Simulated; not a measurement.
Consider the redistribution: `C[CH2][AlH][OH]` + `[CH3][Ge][Cl]` → `C[CH2][Al]([OH])[Cl]` + `[CH3][GeH]`.

Computed with an electronic-structure code on PBE0-D4/def2-TZVP structures; ΔE is electronic, products minus reactants. CCSD(T)/CBS is the MP2 limit (def2-TZVPP, def2-QZVPP) plus CCSD(T) − MP2 in def2-TZVPP, frozen cores. Functionals use def2-TZVPP. For Ge outer-core shells are correlated without core-valence functions, which leaves a few kJ/mol of doubt a bond. Scalar relativity is left out up to krypton. One conformer a species, not always the lowest.

```json
{"level": "PBE-D4", "ΔE (kJ/mol)": "-27.0"}
{"level": "B2PLYP", "ΔE (kJ/mol)": "-34.6"}
```

**Question.** What does CCSD(T)/CBS give? (Best estimate.)

**Answer.** The program gave: -38.1 kJ/mol. The listed levels differ from it by 11.1, 3.5 kJ/mol.

**Question.** What do rigid-rotor, harmonic-oscillator terms from PBE0-D4/def2-TZVP frequencies (298.15 K, 1 bar) make of the CCSD(T)/CBS value? (Estimate.)

**Answer.** Computed: ΔZPE = +0.1 kJ/mol, ΔH = -37.4 kJ/mol, ΔS = 3 J/(mol·K), ΔG = -38.3 kJ/mol. Modes under 50 cm⁻¹ make the entropy rough.

Largest T1 diagnostic among the species: 0.012.

In def2-TZVPP, CCSD(T) changes the Hartree–Fock value by +4.0 kJ/mol (the triples alone add +2.4 kJ/mol) and MP2 changes it by +5.7 kJ/mol. At CCSD(T), def2-SVP lies −11.1 kJ/mol from the extrapolated value and def2-TZVPP −3.1 kJ/mol.

CCSD(T)/CBS has its own doubt, a few kJ/mol and more with outer-core shells, so smaller differences from it don't rank the levels.

Wall-clock times of runs on species here (6 to 11 atoms): PBE-D4/def2-TZVPP single point (4 runs), 1.7 to 3.6 s each; CCSD(T)/def2-SVP single point (4 runs), 2.2 to 4.3 s each; MP2/def2-QZVPP single point (3 runs), 14 to 20 s each; PBE0-D4/def2-TZVP vibrational analysis (4 runs), 30 s to 2.5 min each. They ran on 2 to 4 threads of AMD EPYC 7R13 or Arm Neoverse V2 (where recorded). Some hosts were shared with other jobs. The program was a development build.
